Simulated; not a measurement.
The same ligand exchange along the group C, Si, Ge, Sn.

Calculated with an electronic-structure code (gas phase, PBE0-D4/def2-TZVP geometries, no zero-point term in ΔE). CCSD(T)/CBS is the MP2 limit (def2-TZVPP, def2-QZVPP) plus CCSD(T) − MP2 in def2-TZVPP, frozen cores. This one scheme is used for every species. For Ge outer-core shells are correlated without core-valence functions, which leaves a few kJ/mol of doubt a bond. Scalar relativity is left out up to krypton. One conformer a species, not always the lowest. Close contacts that the SMILES don't draw, and that count in the energies: O···B 1.68 Å in `BCO`.

Task: Order these by ΔE at CCSD(T)/CBS, lowest first. (Estimate.)
A. `B[SiH2]O` + `[AlH2][SH]` → `B[S][AlH2]` + silanol
B. `BCO` + `[AlH2][SH]` → `B[S][AlH2]` + CH₃OH
C. `[BH2][GeH2][OH]` + `[AlH2][SH]` → `B[S][AlH2]` + `[OH][GeH3]`

Result: A (-109.5 kJ/mol), C (-91.7 kJ/mol), B (-80.7 kJ/mol).

Largest T1 diagnostic: 0.014, for `B[S][AlH2]`.

Wall-clock times of runs on species here: CCSD(T)/def2-QZVPP single point (3 runs), 29 to 87 s each. They ran on 2 to 4 threads of Intel Xeon 6975P-C (where recorded). Some shared hosts; development build.
